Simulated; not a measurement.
Ts, 117 electrons, occupied as [Rn] 5f14 6d10 7s2 7p5 (a chosen configuration; the ground configuration is not known). Calculated with a radial shooting solver on a logarithmic mesh with Libxc functionals: Dirac Kohn-Sham, BLYP, spin-unpolarised, spherical densities, finite nucleus; open shells fill j = l - 1/2 first; Fermi nuclear charge, rms radius 6.13 fm (estimated from 0.836 A^(1/3) + 0.57 fm).

Normalised radial functions P(r) = r R(r) (large component), r in bohr:

| r | 6p3/2 | 6d3/2 | 7p1/2 |
|---|---|---|---|
| 0.0004298 | 0.0009 | 0.0000 | 0.0135 |
| 0.0005919 | 0.0016 | 0.0001 | 0.0169 |
| 0.0008151 | 0.0029 | 0.0001 | 0.0211 |
| 0.001122 | 0.0050 | 0.0002 | 0.0263 |
| 0.001558 | 0.0088 | 0.0004 | 0.0328 |
| 0.002146 | 0.0152 | 0.0007 | 0.0408 |
| 0.002955 | 0.0257 | 0.0014 | 0.0509 |
| 0.00407 | 0.0428 | 0.0028 | 0.0632 |
| 0.005604 | 0.0694 | 0.0056 | 0.0776 |
| 0.007718 | 0.1081 | 0.0111 | 0.0928 |
| 0.01071 | 0.1608 | 0.0225 | 0.1052 |
| 0.01475 | 0.2174 | 0.0437 | 0.1067 |
| 0.02032 | 0.2573 | 0.0814 | 0.0862 |
| 0.02798 | 0.2392 | 0.1409 | 0.0323 |
| 0.03853 | 0.1161 | 0.2175 | -0.0524 |
| 0.05307 | -0.1130 | 0.2788 | -0.1310 |
| 0.07367 | -0.3262 | 0.2498 | -0.1264 |
| 0.1014 | -0.2664 | 0.0567 | 0.0109 |
| 0.1397 | 0.1420 | -0.2449 | 0.1768 |
| 0.1924 | 0.4712 | -0.3736 | 0.1340 |
| 0.2649 | 0.1296 | -0.0579 | -0.1464 |
| 0.3649 | -0.5628 | 0.4505 | -0.2544 |
| 0.5025 | -0.4672 | 0.4479 | 0.0873 |
| 0.6975 | 0.5440 | -0.2615 | 0.4008 |
| 0.9606 | 1.1696 | -0.9231 | 0.1161 |
| 1.323 | 0.8957 | -0.9731 | -0.4806 |
| 1.822 | 0.3576 | -0.5931 | -0.7828 |
| 2.509 | 0.0754 | -0.2287 | -0.6479 |
| 3.455 | 0.0076 | -0.0544 | -0.3439 |
| 4.796 | 0.0003 | -0.0067 | -0.1146 |
| 6.605 | 0.0000 | -0.0004 | -0.0232 |
| 9.096 | 0.0000 | 0.0000 | -0.0024 |

6p3/2: eigenvalue -88.150 eV, 4 radial nodes at r = 0.0459, 0.127, 0.281, 0.593 bohr, <r> = 1.08 bohr, 90 % of the charge inside 1.53 bohr. 6d3/2: eigenvalue -33.289 eV, 3 radial nodes at r = 0.108, 0.274, 0.630 bohr, <r> = 1.31 bohr, 90 % of the charge inside 1.91 bohr. 7p1/2: eigenvalue -11.977 eV, 5 radial nodes at r = 0.0319, 0.0995, 0.227, 0.472, 1.02 bohr, <r> = 2.22 bohr, 90 % of the charge inside 3.26 bohr.

The run behind this took 0.21 s of wall time on one thread (processor not recorded).
